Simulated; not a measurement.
Species: Ra2+. Configuration: [Hg] 6p5.75 6d0.25 (fractional occupations, a model configuration). Calculated with a radial shooting solver on a logarithmic mesh with Libxc functionals: scalar-relativistic Kohn-Sham, LDA (Slater exchange, Perdew-Wang correlation), spin-unpolarised, spherical densities, finite nucleus; Fermi nuclear charge, rms radius 5.7211 fm. Some entries of the table are withheld. Estimate them.

| orbital | occ. | eigenvalue (eV) | <1/r> (bohr^-1) | r(max) (bohr) |
|---|---|---|---|---|
| 1s | 2 | -104055.1 | 113.4 | 0.008793 |
| 2s | 2 | -19137.74 | 26.70 | 0.05170 |
| 2p | 6 | (1) | 22.82 | 0.04365 |
| 3s | 2 | -4757.180 | 9.874 | 0.1460 |
| 3p | 6 | (2) | 8.770 | 0.1476 |
| 3d | 10 | -3131.402 | 8.179 | 0.1204 |
| 4s | 2 | -1176.240 | 4.292 | 0.3261 |
| 4p | 6 | -900.6587 | 3.814 | 0.3465 |
| 4d | 10 | -605.4769 | 3.443 | 0.3504 |
| 4f | 14 | -286.2024 | 3.087 | 0.3076 |
| 5s | 2 | (3) | 1.895 | 0.6882 |
| 5p | 6 | -172.9327 | 1.637 | 0.7648 |
| 5d | 10 | -82.5339 | 1.324 | 0.8814 |
| 6s | 2 | -48.1301 | (4) | 1.512 |
| 6p | 5.75 | -29.3825 | 0.6250 | 1.820 |
| 7s | 0 | -12.9886 | 0.3272 | (5) |
| 6d | 0.25 | -12.1613 | 0.4003 | 2.663 |
| 5f | 0 | -8.9644 | 0.6212 | 1.415 |
| 7p | 0 | -8.8736 | 0.2592 | (6) |
| 7d | 0 | -4.8692 | 0.1728 | 7.006 |

Answer. 
(1) 2p eigenvalue (eV): -16143.51
(2) 3p eigenvalue (eV): -3915.593
(3) 5s eigenvalue (eV): -255.5875
(4) 6s <1/r> (bohr^-1): 0.7852
(5) 7s r(max) (bohr): 3.556
(6) 7p r(max) (bohr): 4.500

Run time: the calculation behind this took 0.17 s on one thread (processor not recorded).
